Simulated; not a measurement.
Consider the redistribution: `C[SiH](N)[SeH]` + `C#[C][GaH2]` → `C#C[SeH]` + `C[SiH](N)[GaH2]`.

Isolated molecules relaxed with PBE0-D4/def2-TZVP; ΔE leaves out vibrations. CCSD(T)/CBS is the MP2 limit (def2-TZVPP, def2-QZVPP) plus CCSD(T) − MP2 in def2-TZVPP, frozen cores. Functionals use def2-TZVPP. B3LYP here is the variant with VWN-RPA as its local correlation; programs differ in this. For Ga, Se outer-core shells are correlated without core-valence functions, which leaves a few kJ/mol of doubt a bond. Scalar relativity is left out up to krypton. Each species was taken in one conformer, which may not be the lowest.

(1) Is it downhill or uphill in electronic energy at CCSD(T)/CBS, and by how much? (Best estimate.)

(2) What do these levels give: r2SCAN-D4, B3LYP-D4, ωB97M-V, B2PLYP, HF/def2-TZVPP, MP2/def2-TZVPP? (Best estimate.)

Largest T1 diagnostic among the species: 0.014.

Results:

(1) The program gave: Uphill: ΔE = +157.0 kJ/mol.

(2) The program gave: r2SCAN-D4 149.4, B3LYP-D4 143.4, ωB97M-V 153.2, B2PLYP 150.5, HF/def2-TZVPP 168.5, MP2/def2-TZVPP 159.8 kJ/mol.

From PBE to PBE0 (25 % exact exchange), in def2-TZVPP and without D4, ΔE moves by +9.8 kJ/mol. In def2-TZVPP, CCSD(T) changes the Hartree–Fock value by −16.1 kJ/mol (the triples alone add −1.3 kJ/mol) and MP2 changes it by −8.7 kJ/mol.

Wall times of runs on species here (5 to 12 atoms): PBE0-D4/def2-TZVPP single point (4 runs), 0.8 to 4.2 s each; B97M-V/def2-TZVPP single point (3 runs), 2.5 to 11 s each; MP2/def2-QZVPP single point (4 runs), 4.2 to 30 s each; CCSD(T)/def2-TZVPP single point (4 runs), 8.5 s to 3.9 min each. They ran on 2 to 4 threads of various AMD EPYC and Arm Neoverse processors. The hosts were shared, and the program was a development build.
